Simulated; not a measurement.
Exchange energies: the exact (Fock) value of the Kohn-Sham orbitals and density-functional approximations, as 100 (|E| - |E exact|)/|E exact|, negative where the magnitude is too small. Species: Sn4+ [Kr] 4d10; Kr [Kr]; La16+ [Kr] 4d5; Cd+ [Kr] 4d10 5s1; Lr2+ [Rn] 5f14 7s1. All-electron calculation, non-relativistic Kohn-Sham, PBE, spin-polarised, spherical densities, point nucleus. Program: a radial shooting solver on a logarithmic mesh with Libxc functionals. Every spin shell is full or empty, so the densities are truly spherical. Functionals are evaluated on that one density, not self-consistently.

| functional | Sn4+ | Kr | La16+ | Cd+ | Lr2+ |
|---|---|---|---|---|---|
| exact (hartree) | -157.791 | -93.7540 | -182.904 | -148.651 | -519.490 |
| LDA | -4.92 | -5.51 | -4.89 | -4.92 | -3.36 |
| PBE | -0.48 | -0.40 | -0.49 | -0.41 | -0.30 |
| PBEsol | -2.32 | -2.51 | -2.30 | -2.28 | -1.59 |
| revPBE | -0.33 | -0.22 | -0.33 | -0.27 | -0.23 |
| PW86 | -0.25 | +0.05 | -0.28 | -0.16 | -0.44 |
| AM05 | -4.57 | -5.07 | -4.51 | -4.57 | -3.20 |
| SOGGA | -2.33 | -2.53 | -2.32 | -2.30 | -1.60 |
| EV93 | -0.31 | -0.02 | -0.30 | -0.25 | -0.54 |
| APBE | +0.25 | +0.44 | +0.24 | +0.33 | +0.22 |
| Tao-Mo | -0.85 | -0.65 | -0.86 | -0.78 | -0.80 |

Cost: 5 timed runs behind this needed 0.25 to 0.46 s of wall time each (median 0.26 s), on one thread (processor not recorded).
